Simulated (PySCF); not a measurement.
Match the calculated data to a structure.

All candidates are C8H10.

| technique | computed result |
| --- | --- |
| UV, first state | lowest singlet excitation: 6.32 eV (196 nm, f = 0.001) [TDDFT PBE0/def2-SVPD] |
| Dipole | 0.65 D [PBE0/def2-SVPD] |
| Rotational structure | rotational constants A, B, C: 8.237, 0.845, 0.810 GHz [PBE0-D3(BJ)/def2-SVP] |
| Polarisability | 97.7 au [PBE0/def2-SVPD] |

The electronic properties come from PySCF, for the isolated species, density fitting. Levels stand in brackets. The structure is a single PBE0-D3(BJ)/def2-SVP conformer in the gas phase; no vibrational or solvent corrections.

**Question.** Which candidate is it?
A. `C=C1CC(C#CC)C1`
B. `C[C@H]1CC12C=CC=C2`
C. `C[C@H]1[C@H]2C=C[C@@H]1C=C2`

**Answer.** A. It is `C=C1CC(C#CC)C1`. Numbering: `[CH2:1]=[C:2]1[CH2:3][CH:4]([C:5]#[C:6][CH3:7])[CH2:8]1`. Its formula, C8H10, gives 4 degrees of unsaturation: 1 ring and 3 π bonds in the structure found. By its constants the optimised geometry is an asymmetric top.

The others, at the same levels:
- `C[C@H]1CC12C=CC=C2` fails: its computed lowest singlet excitation is 4.76 eV (261 nm, f = 0.053) (against 6.32 eV), static isotropic polarisability is 91.1 au (against 97.7 au) and rotational constant A is 4.295 GHz (against 8.237 GHz).
- `C[C@H]1[C@H]2C=C[C@@H]1C=C2` fails: its computed lowest singlet excitation is 4.95 eV (250 nm, f = 0.000) (against 6.32 eV), static isotropic polarisability is 84.3 au (against 97.7 au) and rotational constant A is 3.358 GHz (against 8.237 GHz).

Wall times with 18 atoms in the input: TDDFT PBE0/def2-SVPD (3 runs), 62 to 71 s each; PBE0-D3(BJ)/def2-SVP geometry optimisation (3 runs), 47 s to 2.8 min each. They ran on one thread of Arm Neoverse V1 (where recorded). The times give a sense of scale, and aren't a controlled comparison. Some hosts were shared with other jobs.
